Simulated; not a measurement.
`BOC#N` + `N#C[SiH2]C#N` → `N#C[SiH](C#N)C#N` + `BO` at 400 K and 1 bar (formal exchange of groups at a C–O bond).

Gas-phase electronic energies from the program, PBE0-D4/def2-TZVP geometries. CBS: MP2 limit from def2 TZ/QZ plus the TZ coupled-cluster correction, frozen cores. This one scheme is used for every species.

```
           species  CCSD(T)/CBS energy (Eh)  H − E (kJ/mol)  S (J/(mol·K))
           `BOC#N`               -193.90056           110.7          293.4
    `N#C[SiH2]C#N`               -475.76279           117.1          344.1
`N#C[SiH](C#N)C#N`               -567.90600           126.4          396.0
              `BO`               -101.80414           108.2          244.0
```

H − E and S are ideal-gas, rigid-rotor, harmonic terms from PBE0-D4/def2-TZVP. 1 Eh = 2625.50 kJ/mol, R = 8.31446 J/(mol·K).

Q: By hand: ΔE, ΔH, ΔS and ΔG.

A: ΔE = (-567.90600) + (-101.80414) − (-193.90056) − (-475.76279) = -0.04679 Eh = -122.8 kJ/mol. Δ(H − E) = 126.4 + 108.2 − 110.7 − 117.1 = 6.8, so ΔH = -116.0 kJ/mol. ΔS = 396.0 + 244.0 − 293.4 − 344.1 = 2.5 J/(mol·K). ΔG = -116.0 − 400 × (2.5)/1000 = -117.0 kJ/mol.

Q: By hand: the equilibrium constant, and the temperature at which ΔG would vanish if ΔH and ΔS stayed fixed.

A: log₁₀ K = −ΔG/(RT ln 10) = 15.3. ΔH and −TΔS have one sign here, so there is no such temperature. One of them is within its doubt of zero, so this could turn.

The number of gas molecules stays the same, so ΔS is small and ΔH decides. A doubt of 5 kJ/mol in ΔE shifts log₁₀ K by 0.7 here. These are equilibria of isolated gas molecules and say nothing of rates. Largest T1 diagnostic: 0.016 (customary marks: 0.02 for closed shells, 0.045 for open ones).

Wall-clock times of runs on species here (5 to 8 atoms): PBE0-D4/def2-TZVP relaxation (4 runs), 3.9 to 18 s each; PBE0-D4/def2-TZVP vibrational analysis (4 runs), 13 s to 2.1 min each. They ran on 2 to 4 threads of Arm Neoverse V1 (where recorded). Some hosts were shared with other jobs. The program was a development build.
